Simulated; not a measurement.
Reactions of CH7PSi (`C[SiH2]P`).

Calculated with an electronic-structure code (gas phase, PBE0-D4/def2-TZVP geometries, no zero-point term in ΔE). CBS: MP2 limit from def2 TZ/QZ plus the TZ coupled-cluster correction, frozen cores. This one scheme is used for every species. Functionals use def2-TZVPP. For As, Ga, Ge, Se outer-core shells are correlated without core-valence functions, which leaves a few kJ/mol of doubt a bond. Scalar relativity is left out up to krypton. One conformer a species, not always the lowest.

```
                                                                   reaction  ωB97M-V (kcal/mol)  PBE-D4 (kcal/mol)  HF/CBS(def2) (kcal/mol)  MP2/CBS(def2) (kcal/mol)  CCSD(T)/CBS(def2) (kcal/mol)
                            `C[SiH2]P` + `C=C(O)F` → `C=C(F)O[SiH2]C` + PH₃               -18.4              -13.4                    -22.4                     -17.9                         -17.7
                                    `C[SiH2]P` + `NCS` → `NCSP` + `C[SiH3]`                -1.7               -2.3                     -1.2                      -2.4                          -1.2
                    `C[SiH2]P` + `CN1C[SiH2]1` → `PN1C[SiH2]1` + `C[SiH2]C`               -11.1               -7.1                    -13.3                     -11.5                         -10.2
`C[SiH2]P` + `[AlH2][O][SiH2][AlH2]` → `C[SiH2][SiH2][AlH2]` + `[AlH2][O]P`                27.1               24.4                     29.0                      29.2                          27.6
                              `C[SiH2]P` + silanol → `C[SiH2]O[SiH3]` + PH₃               -22.4              -17.2                    -28.8                     -22.0                         -22.0
                                        `C[SiH2]P` + NH₃ → `N[SiH2]P` + CH₄               -11.4              -10.0                    -13.7                     -11.6                         -11.1
                            `C[SiH2]P` + `O[AsH2]` → `PO[AsH2]` + `C[SiH3]`                 7.9               11.5                      3.5                       8.9                           8.9
        `C[SiH2]P` + `[NH2][GaH][CH2]Cl` → `P[SiH2]CCl` + `[CH3][GaH][NH2]`                -0.2               -0.1                      1.1                      -0.6                          -0.2
                `C[SiH2]P` + `F[SiH2]C(F)Cl` → `C[SiH2]C(F)Cl` + `F[SiH2]P`                -1.2               -1.1                     -0.4                      -0.9                          -1.0
          `C[SiH2]P` + `[CH3][GeH2][SeH]` → `[CH3][GeH2][SiH2]P` + `C[SeH]`                22.8               19.9                     25.1                      23.3                          21.9
```

Largest T1 diagnostic: 0.014, for `[AlH2][O]P`.

Wall-clock times of runs on species here (4 to 13 atoms): PBE-D4/def2-TZVPP single point (29 runs), 0.3 to 17 s each on 2 to 4 threads, plus one NVIDIA H100 GPU for one of the runs; B97M-V/def2-TZVPP single point (25 runs), 1 to 17 s each on 2 to 4 threads; PBE0-D4/def2-TZVP relaxation (29 runs), 0.85 s to 2 min each on 2 to 4 threads, plus one NVIDIA H100 GPU for one of the runs; PBE0-D4/def2-TZVP vibrational analysis (25 runs), 1.7 s to 6.1 min each on 2 to 4 threads. They ran on various AMD EPYC, Arm Neoverse and Intel Xeon processors (where recorded). Some hosts and some GPUs were shared, so the times are rough. The program was a development build.
